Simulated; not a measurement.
Reactions of C2H8O2Si, SMILES `CO[SiH2]OC`.

Isolated molecules relaxed with PBE0-D4/def2-TZVP; ΔE leaves out vibrations. CCSD(T)/CBS adds triple-zeta CCSD(T) − MP2 to the extrapolated MP2 energy (def2 sets, frozen cores). This one scheme is used for every species. DFT in def2-TZVPP. No spin–orbit coupling; open shells (•) take unrestricted orbitals. def2 core potentials past Kr. For Br, I outer-core shells are correlated without core-valence functions, which leaves a few kJ/mol of doubt a bond. Scalar relativity is left out up to krypton. Each species was taken in one conformer, which may not be the lowest.

| reaction | ωB97M-V (kJ/mol) | CCSD(T)/CBS(def2) (kJ/mol) |
| --- | --- | --- |
| `CO[SiH2]OC` + `[OH]`• → `CO[SiH]OC`• + H₂O | -93 | -102 |
| `CO[SiH2]OC` + `F[Si](Cl)(Cl)I` → `CO[SiH](I)OC` + `F[SiH](Cl)Cl` | -28 | -29 |
| `CO[SiH2]OC` + `C#N` → `CO[SiH2]C#N` + CH₃OH | 67 | 67 |
| `CO[SiH2]OC` + `[AlH3]` → `CO[SiH2][AlH2]` + CH₃OH | 126 | 119 |
| `CO[SiH2]OC` + `CSB(C)Br` → `CO[SiH2]SC` + `COB(C)Br` | -15 | -11 |

Largest T1 diagnostic: 0.014, for `C#N`.

Wall-clock times of runs on species here: PBE0-D4/def2-TZVP vibrational analysis (12 runs), 0.8 s to 5.1 min each. They ran on 2 to 4 threads of various AMD EPYC, Arm Neoverse and Intel Xeon processors (where recorded), plus one NVIDIA H100 GPU for one of the runs. Some shared hosts and GPUs; development build.
